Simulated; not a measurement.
The numbers below are computed, except where a source is named.
Question: Ra III, 86 electrons, occupied as [Rn]. Level of theory: Dirac Kohn-Sham, PBE, spin-unpolarised, spherical densities, finite nucleus; Fermi nuclear charge, rms radius 5.7211 fm (a radial shooting solver on a logarithmic mesh with Libxc functionals). Some entries of the table are withheld. Estimate them.

| orbital | occ. | eigenvalue (eV) | r(max) (bohr) | <1/r> (bohr^-1) |
|---|---|---|---|---|
| 1s1/2 | 2 | (1) | 0.008784 | 113.4 |
| 2s1/2 | 2 | -19088.83 | 0.05190 | 28.42 |
| 2p1/2 | 2 | -18393.97 | 0.03743 | 28.39 |
| 2p3/2 | 4 | -15319.02 | 0.04586 | 21.65 |
| 3s1/2 | 2 | -4743.483 | 0.1462 | 10.38 |
| 3p1/2 | 2 | -4424.926 | 0.1357 | 10.30 |
| 3p3/2 | 4 | -3725.004 | 0.1525 | 8.523 |
| 3d3/2 | 4 | -3207.119 | 0.1177 | 8.426 |
| 3d5/2 | 6 | -3061.953 | 0.1223 | 8.052 |
| 4s1/2 | 2 | -1172.738 | 0.3265 | 4.438 |
| 4p1/2 | 2 | (2) | 0.3229 | 4.331 |
| 4p3/2 | 4 | (3) | 0.3561 | 3.719 |
| 4d3/2 | 4 | -622.4342 | 0.3450 | 3.533 |
| 4d5/2 | 6 | -589.3308 | 0.3548 | 3.402 |
| 4f5/2 | 6 | -288.2405 | 0.3059 | 3.112 |
| 4f7/2 | 8 | -280.0100 | 0.3103 | 3.062 |
| 5s1/2 | 2 | -253.4234 | 0.6901 | 1.926 |
| 5p1/2 | 2 | -200.5162 | 0.7143 | 1.813 |
| 5p3/2 | 4 | -161.4449 | 0.7868 | 1.589 |
| 5d3/2 | 4 | -84.4669 | 0.8677 | 1.352 |
| 5d5/2 | 6 | -78.9158 | 0.8929 | 1.304 |
| 6s1/2 | 2 | -46.9357 | 1.521 | 0.7860 |
| 6p1/2 | 2 | -32.8662 | 1.687 | 0.6853 |
| 6p3/2 | 4 | -27.0965 | 1.889 | 0.5997 |

Answer: 
(1) 1s1/2 eigenvalue (eV): -103912.5
(2) 4p1/2 eigenvalue (eV): -1030.654
(3) 4p3/2 eigenvalue (eV): -852.4810

The calculation behind this took 0.13 s (wall time) on one thread (processor not recorded).
